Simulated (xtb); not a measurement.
Relaxation of [GeH4]+ (intended: bonds Ge1–H2, Ge1–H3, Ge1–H4, Ge1–H5; every atom displaced at random, sigma 0.40 A). Method: GFN2-xTB in xtb.

```bash
xtb start.xyz --gfn 2 --chrg 1 --uhf 1 --ohess vtight --cycles 600 --iterations 500
```

```xyz
5

Ge     0.399480    -0.286768    -0.235389
H      0.151418    -1.657978    -0.632527
H      0.782498     0.907780    -0.048667
H     -0.132994     0.332896     1.687797
H     -1.200283     0.704192    -0.771238
```

Output:

```
   -------------------------------------------------
          |                Calculation Setup                |
           -------------------------------------------------

          program call               : xtb start.xyz --gfn 2 --chrg 1 --uhf 1 --ohess vtight --cycles 600 --iterations 500
          coordinate file            : start.xyz


molecular fragmentation (1/2 indicates fragments):
11122
# atoms in fragment 1/2:     3     2
 fragment masses (1/2) :       74.64        2.02
CMA distance (Bohr)    :   2.852
constraining FC (au)   :  0.0500

           -------------------------------------------------
          |                 G F N 2 - x T B                 |
           -------------------------------------------------

        Reference                      10.1021/acs.jctc.8b01176
      * Hamiltonian:
        H0-scaling (s, p, d)           1.850000    2.230000    2.230000
        zeta-weighting                 0.500000
      * Dispersion:
        s8                             2.700000
        a1                             0.520000
        a2                             5.000000
        s9                             5.000000
      * Repulsion:
        kExp                           1.500000    1.000000
        rExp                           1.000000
      * Coulomb:
        alpha                          2.000000
        third order                    shell-resolved
        anisotropic                    true
        a3                             3.000000
        a5                             4.000000
        cn-shift                       1.200000
        cn-exp                         4.000000
        max-rad                        5.000000


          ...................................................
          :                      SETUP                      :
          :.................................................:
          :  # basis functions                  14          :
          :  # atomic orbitals                  13          :
          :  # shells                            7          :
          :  # electrons                         7          :
          :  max. iterations                   500          :
          :  Hamiltonian                  GFN2-xTB          :
          :  restarted?                      false          :
          :  GBSA solvation                  false          :
          :  PC potential                    false          :
          :  electronic temp.          300.0000000     K    :
          :  accuracy                    1.0000000          :
          :  -> integral cutoff          0.2500000E+02      :
          :  -> integral neglect         0.1000000E-07      :
          :  -> SCF convergence          0.1000000E-05 Eh   :
          :  -> wf. convergence          0.1000000E-03 e    :
          :  Broyden damping             0.4000000          :
          :  net charge                          1          :
          :  unpaired electrons                  1          :
          ...................................................

 iter      E             dE          RMSdq      gap      omega  full diag
   1     -3.1555174 -0.315552E+01  0.130E+01    2.97       0.0  T
   2     -3.2289005 -0.733831E-01  0.132E+01    4.30       1.0  T
   3     -3.3328252 -0.103925E+00  0.750E+00    3.58       1.0  T
   4     -3.2924544  0.403708E-01  0.126E+01    2.92       1.0  T
   5     -3.2997918 -0.733738E-02  0.103E+01    3.11       1.0  T
   6     -3.3469391 -0.471474E-01  0.202E+00    3.21       1.0  T
   7     -3.3456945  0.124468E-02  0.261E+00    3.19       1.0  T
   8     -3.3392346  0.645980E-02  0.535E+00    3.25       1.0  T
   9     -3.3469929 -0.775829E-02  0.910E-01    3.24       1.0  T
  10     -3.3413792  0.561374E-02  0.465E+00    3.24       1.0  T
  11     -3.3465021 -0.512294E-02  0.170E+00    3.24       1.0  T
  12     -3.3458852  0.616920E-03  0.218E+00    3.24       1.0  T
  13     -3.3469466 -0.106141E-02  0.640E-01    3.24       1.0  T
  14     -3.3469921 -0.454436E-04  0.378E-01    3.24       1.0  T
  15     -3.3470185 -0.264116E-04  0.720E-02    3.24       1.0  T
  16     -3.3470190 -0.492071E-06  0.249E-02    3.24       1.8  T
  17     -3.3470190 -0.127292E-07  0.491E-03    3.24       9.1  T
  18     -3.3470190  0.150277E-08  0.282E-03    3.24      15.8  T
  19     -3.3470190 -0.205308E-08  0.840E-04    3.24      53.3  T
  20     -3.3470190 -0.104149E-09  0.447E-04    3.24     100.1  T

   *** convergence criteria satisfied after 20 iterations ***

         #    Occupation            Energy/Eh            Energy/eV
      -------------------------------------------------------------
         1        2.0000           -0.9238254             -25.1386
         2        2.0000           -0.7300710             -19.8662
         3        1.9260           -0.6449415             -17.5498
         4        1.0740           -0.6401416             -17.4191 (HOMO)
[...]
        10                         -0.0480643              -1.3079
        11                          0.5238738              14.2553
        12                          0.5239570              14.2576
        13                          0.7858926              21.3852
      -------------------------------------------------------------
                  HL-Gap            0.1956940 Eh            5.3251 eV
             Fermi-level           -0.6288707 Eh          -17.1124 eV

     #   Z          covCN         q      C6AA      α(0)
     1  32 Ge       3.717     0.143   168.915    23.334
     2   1 H        0.929     0.214     1.028     1.586
     3   1 H        0.929     0.214     1.028     1.586
     4   1 H        0.929     0.214     1.028     1.586
     5   1 H        0.929     0.214     1.028     1.586

 Mol. C6AA /au·bohr⁶  :        289.936866
 Mol. C8AA /au·bohr⁸  :      19245.564893
 Mol. α(0) /au        :         29.676630


Wiberg/Mayer (AO) data.
largest (>0.10) Wiberg bond orders for each atom

 ---------------------------------------------------------------------------
     #   Z sym  total        # sym  WBO       # sym  WBO       # sym  WBO
 ---------------------------------------------------------------------------
     1  32 Ge   2.920 --     5 H    0.730     2 H    0.730     4 H    0.730
                             3 H    0.730
     2   1 H    0.934 --     1 Ge   0.730     3 H    0.152
Refinement of some symmetry elements was terminated before convergence was reached.
Some symmetry elements may remain unidentified.
Molecule has the following symmetry elements: 3*(C2) (S4) 2*(sigma)
It seems to be the D2d point group
     3   1 H    0.934 --     1 Ge   0.730     2 H    0.152
     4   1 H    0.934 --     1 Ge   0.730     5 H    0.152
     5   1 H    0.934 --     1 Ge   0.730     4 H    0.152
 ---------------------------------------------------------------------------

Topologies differ in total number of bonds
Writing topology from bond orders to xtbtopo.mol

molecular dipole:
                 x           y           z       tot (Debye)
 q only:        0.000       0.000       0.000
   full:       -0.000       0.000       0.000       0.000
molecular quadrupole (traceless):
                xx          xy          yy          xz          yz          zz
 q only:       -1.043       0.689       0.671       1.030      -0.363       0.372
  q+dip:       -1.340       0.885       0.862       1.323      -0.465       0.478
   full:       -0.115       0.076       0.074       0.114      -0.040       0.041

           -------------------------------------------------
          |                Geometry Summary                 |
           -------------------------------------------------

      molecular mass/u    :       76.6593132
   center of mass at/Å    :       -0.0000511      -0.0000172      -0.0000557
  moments of inertia/u·Å² :        0.5516375E+01   0.5516666E+01   0.7923797E+01
rotational constants/cm⁻¹ :        0.3055926E+01   0.3055765E+01   0.2127469E+01

 * 4 selected distances

     #   Z          #   Z                                           value/Å
     1  32 Ge       2   1 H                                       1.5332756
     1  32 Ge       3   1 H                                       1.5333384 (max)
     1  32 Ge       4   1 H                                       1.5332566
     1  32 Ge       5   1 H                                       1.5332350 (min)

 * 1 distinct bonds (by element types)

   Z      Z             #   av. dist./Å        max./Å        min./Å
   1 H   32 Ge          4     1.5332764     1.5333384     1.5332350

           -------------------------------------------------
          |               Frequency Printout                |
           -------------------------------------------------
 projected vibrational frequencies (cm⁻¹)
eigval :       -0.00    -0.00    -0.00    -0.00     0.00     0.00
eigval :      373.29   373.47   608.55   625.75   922.34  1713.31
eigval :     1745.68  1806.48  1806.85
 reduced masses (amu)
   1:  2.99   2:  8.32   3: 52.91   4: 60.51   5: 64.14   6: 20.75   7:  3.60   8:  3.60
   9:  4.27  10:  1.01  11:  1.01  12:  1.51  13:  1.01  14:  2.19  15:  2.19
 IR intensities (km·mol⁻¹)
   1:  0.37   2:  1.37   3:  9.72   4: 11.13   5: 11.84   6:  3.70   7: 69.52   8: 69.51
   9:  6.58  10:  0.00  11:  0.00  12:  1.78  13:  0.00  14:  5.42  15:  5.43
 Raman intensities (Ä⁴*amu⁻¹)
   1:  0.00   2:  0.00   3:  0.00   4:  0.00   5:  0.00   6:  0.00   7:  0.00   8:  0.00
   9:  0.00  10:  0.00  11:  0.00  12:  0.00  13:  0.00  14:  0.00  15:  0.00
 output can be read by thermo (or use thermo option).
 writing <g98.out> molden fake output.
 recommended (thermochemical) frequency scaling factor: 1.0
           -------------------------------------------------
          |             Thermodynamic Functions             |
           -------------------------------------------------

d2d symmetry found (for desy threshold:  0.10E+00) used in thermo

          ...................................................
          :                      SETUP                      :
          :.................................................:
          :  # frequencies                           9      :
          :  # imaginary freq.                       0      :
          :  linear?                             false      :
          :  only rotor calc.                    false      :
          :  symmetry                              d2d      :
          :  rotational number                       4      :
          :  scaling factor                  1.0000000      :
          :  rotor cutoff                   50.0000000 cm⁻¹ :
          :  imag. cutoff                  -20.0000000 cm⁻¹ :
          :.................................................:

    mode    ω/cm⁻¹     T·S(HO)/kcal·mol⁻¹    T·S(FR)/kcal·mol⁻¹   T·S(vib)
   ------------------------------------------------------------------------
   ------------------------------------------------------------------------

   temp. (K)  partition function   enthalpy   heat capacity  entropy
                                   cal/mol     cal/K/mol   cal/K/mol   J/K/mol
 298.15  VIB   1.61                  646.378      5.630      3.118
         ROT   297.                  888.752      2.981     14.293
         INT   478.                 1535.130      8.611     17.411
         TR   0.649E+27             1481.254      4.968     38.908
         TOT                        3016.3839    13.5793    56.3186   235.6372

       T/K    H(0)-H(T)+PV         H(T)/Eh          T*S/Eh         G(T)/Eh
   ------------------------------------------------------------------------
    298.15    0.480691E-02    0.275333E-01    0.267588E-01    0.774470E-03
   ------------------------------------------------------------------------

         :::::::::::::::::::::::::::::::::::::::::::::::::::::
         ::                  THERMODYNAMIC                  ::
         :::::::::::::::::::::::::::::::::::::::::::::::::::::
         :: total free energy          -3.388651886696 Eh   ::
         ::.................................................::
         :: total energy               -3.389426356251 Eh   ::
         :: zero point energy           0.022726355911 Eh   ::
         :: G(RRHO) w/o ZPVE           -0.021951886356 Eh   ::
         :: G(RRHO) contrib.            0.000774469556 Eh   ::
         :::::::::::::::::::::::::::::::::::::::::::::::::::::

optimized geometry written to: xtbopt.xyz


           -------------------------------------------------
          | TOTAL ENERGY               -3.389426356251 Eh   |
          | TOTAL ENTHALPY             -3.361893086656 Eh   |
          | TOTAL FREE ENERGY          -3.388651886696 Eh   |
          | GRADIENT NORM               0.000019953879 Eh/α |
          | HOMO-LUMO GAP               5.325104753772 eV   |
           -------------------------------------------------
```

Outcome: the intended bonds are there; minimum. This xTB method has no spin polarisation; the multiplicity only sets the occupations. Bonds are judged by distance (1.2 times the sum of covalent radii, 1.32 for bridging hydrogen, 1.5 where pieces are held stiffly; atoms across a flat four-ring of two O, N, S or halogen bridges, and doubly bridged s-block atoms, are not joined).
